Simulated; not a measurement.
C₉H₁₆⁺, a cluster cut from hexagonal diamond. Total charge 1; doublet. Geometry PBE-D4/def2-SVP, that of the neutral singlet; atoms count from 1.

```xyz
25

C     0.989    1.106   -0.211
C    -0.465    1.098   -0.723
C     0.480   -1.115   -1.663
C    -0.718   -0.154   -1.623
C    -1.414    1.144    0.494
C     1.238   -0.169    0.618
C     1.013   -1.443   -0.260
C     0.313   -0.141    1.853
C    -1.168   -0.019    1.466
H     1.706    1.175   -1.055
H     1.164    2.006    0.418
H    -0.638    2.014   -1.326
H     1.294   -0.662   -2.269
H     0.202   -2.050   -2.194
H    -0.969    0.163   -2.657
H    -1.614   -0.703   -1.257
H    -1.260    2.109    1.027
H    -2.472    1.142    0.153
H     2.289   -0.164    0.978
H     1.959   -2.016   -0.352
H     0.300   -2.128    0.250
H     0.600    0.725    2.491
H     0.474   -1.050    2.472
H    -1.508   -0.970    0.998
H    -1.795    0.101    2.375
```

(1) Estimate the Mulliken populations from the PBE0/def2-TZVP orbitals of the program.

(2) Where does the spin sit?

(3) And the Mayer bond orders between heavy atoms (over 0.3)?

Answers

(1) 
```json
{"atom": "C1", "charge (e)": "-0.27", "spin (α − β)": "0.06"}
{"atom": "C2", "charge (e)": "0.05", "spin (α − β)": "0.09"}
{"atom": "C3", "charge (e)": "-0.23", "spin (α − β)": "0.02"}
{"atom": "C4", "charge (e)": "-0.30", "spin (α − β)": "0.03"}
{"atom": "C5", "charge (e)": "-0.29", "spin (α − β)": "0.10"}
{"atom": "C6", "charge (e)": "0.05", "spin (α − β)": "0.09"}
{"atom": "C7", "charge (e)": "-0.30", "spin (α − β)": "0.03"}
{"atom": "C8", "charge (e)": "-0.29", "spin (α − β)": "0.10"}
{"atom": "C9", "charge (e)": "-0.23", "spin (α − β)": "0.06"}
{"atom": "H10", "charge (e)": "0.19", "spin (α − β)": "0.08"}
{"atom": "H11", "charge (e)": "0.17", "spin (α − β)": "0.00"}
{"atom": "H12", "charge (e)": "0.17", "spin (α − β)": "0.04"}
{"atom": "H13", "charge (e)": "0.17", "spin (α − β)": "0.06"}
{"atom": "H14", "charge (e)": "0.18", "spin (α − β)": "0.01"}
{"atom": "H15", "charge (e)": "0.18", "spin (α − β)": "0.01"}
{"atom": "H16", "charge (e)": "0.18", "spin (α − β)": "0.06"}
{"atom": "H17", "charge (e)": "0.16", "spin (α − β)": "0.00"}
{"atom": "H18", "charge (e)": "0.19", "spin (α − β)": "0.02"}
{"atom": "H19", "charge (e)": "0.17", "spin (α − β)": "0.04"}
{"atom": "H20", "charge (e)": "0.18", "spin (α − β)": "0.01"}
{"atom": "H21", "charge (e)": "0.18", "spin (α − β)": "0.06"}
{"atom": "H22", "charge (e)": "0.16", "spin (α − β)": "0.00"}
{"atom": "H23", "charge (e)": "0.19", "spin (α − β)": "0.02"}
{"atom": "H24", "charge (e)": "0.15", "spin (α − β)": "0.00"}
{"atom": "H25", "charge (e)": "0.19", "spin (α − β)": "0.04"}
```
Mulliken values depend strongly on the basis.

(2) Summed by element: C 0.57, H 0.43, of 1 unpaired in all. Largest on single atoms: C5 0.10, C8 0.10, C6 0.09.

(3) C1–C2 1.01 (1.54 Å); C1–C6 1.01 (1.54 Å); C2–C4 0.96 (1.56 Å); C2–C5 0.90 (1.54 Å); C3–C4 1.04 (1.54 Å); C3–C7 1.04 (1.54 Å); C5–C9 1.00 (1.54 Å); C6–C7 0.96 (1.56 Å); C6–C8 0.90 (1.54 Å); C8–C9 1.00 (1.54 Å).
